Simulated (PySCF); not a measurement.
Two species compared at the same levels of theory.

First species: C5H7N3.
Atom-mapped SMILES: `[CH2:1]=[CH:2][n:3]1[n:4][n:5][cH:6][c:7]1[CH3:8]` (hydrogens: H9, H10 on C1; H11 on C2; H12 on C6; H13, H14, H15 on C8)

Second species: C4H10S.
Geometry (GFN2-xTB, Å), atoms numbered from 1 in this order:
```
atom  x, y, z in Å
C1    -2.072    0.578    0.449
C2    -0.923   -0.034   -0.344
C3     0.371   -0.051    0.468
C4     1.519   -0.647   -0.329
S5     3.076   -0.698    0.627
H6    -2.258    0.005    1.355
H7    -2.982    0.588   -0.145
H8    -1.836    1.601    0.733
H9    -0.767    0.540   -1.260
H10   -1.182   -1.056   -0.633
H11    0.625    0.971    0.763
H12    0.226   -0.634    1.380
H13    1.707   -0.086   -1.245
H14    1.318   -1.687   -0.587
H15    3.175    0.618    0.803
```

Levels: PBE0/def2-SVPD for dipole moment, HOMO energy, LUMO energy, HOMO–LUMO gap, static isotropic polarisability and electronic spatial extent ⟨r²⟩ about the centre of nuclear charge; TDDFT PBE0/def2-SVPD for lowest singlet excitation; TDA PBE0/def2-SVPD for lowest triplet excitation (Tamm–Dancoff); GFN2-xTB for rotational constant A and rotational constant C. Geometries: GFN2-xTB. Each structure is a single optimised conformer of the isolated species, non-relativistic unless stated; the electronic structure was computed with PySCF and density fitting.

The conformers computed, where there is a choice (atom-mapped SMILES and torsion angles):
- `[CH2:1]=[CH:2][n:3]1[n:4][n:5][cH:6][c:7]1[CH3:8]`: C1–C2–N3–N4 0°
- `[CH3:1][CH2:2][CH2:3][CH2:4][SH:5]`: C1–C2–C3–C4 -179°, C2–C3–C4–S5 -179°, H–S5–C4–C3 -61°

```
                                                         property   column X    column Y
                                                    dipole moment     4.67 D      1.93 D
                                                      HOMO energy   -7.22 eV    -6.75 eV
                                                      LUMO energy   -1.18 eV     0.28 eV
                                                    HOMO–LUMO gap    6.04 eV     7.03 eV
                                        lowest singlet excitation    4.82 eV     5.48 eV
                         lowest triplet excitation (Tamm–Dancoff)    3.63 eV     5.05 eV
                                  static isotropic polarisability    80.5 au     72.6 au
electronic spatial extent ⟨r²⟩ about the centre of nuclear charge  896 bohr²   929 bohr²
                                            rotational constant A  3.420 GHz  15.950 GHz
                                            rotational constant C  1.324 GHz   1.279 GHz
```

Task: Which column belongs to which species?

Result: Column X is the first species and column Y the second. The first has 15 atoms and 58 electrons, the second 15 and 50.

Task: How does each property change from the first species to the second?

Result: dipole moment -2.74 D; HOMO energy +0.47 eV; LUMO energy +1.46 eV; HOMO–LUMO gap +0.99 eV; lowest singlet excitation +0.66 eV; lowest triplet excitation (Tamm–Dancoff) +1.42 eV; static isotropic polarisability -7.9 au; electronic spatial extent ⟨r²⟩ about the centre of nuclear charge +33 bohr²; rotational constant A +12.530 GHz; rotational constant C -0.045 GHz.

On the first: A dipole of 4.67 D is allowed in Cs, and pure rotational transitions are dipole-allowed. S1 lies 1.22 eV below the HOMO–LUMO gap; its leading configuration is HOMO−1→LUMO, weight 0.98.

On the second: The polarisability is 10.76 Å³ as a volume (1 au = 0.148185 Å³), or 1.45 au for each of the 50 electrons. No computed singlet falls in the visible range (750 to 380 nm, 1.65 to 3.26 eV); S1 lies 2.22 eV above its blue end.

Cost: of two timed runs behind this (TDDFT PBE0/def2-SVPD; inputs of 15 atoms), the shorter needed 24 s of wall time and the longer 88 s, on one thread (processor not recorded).
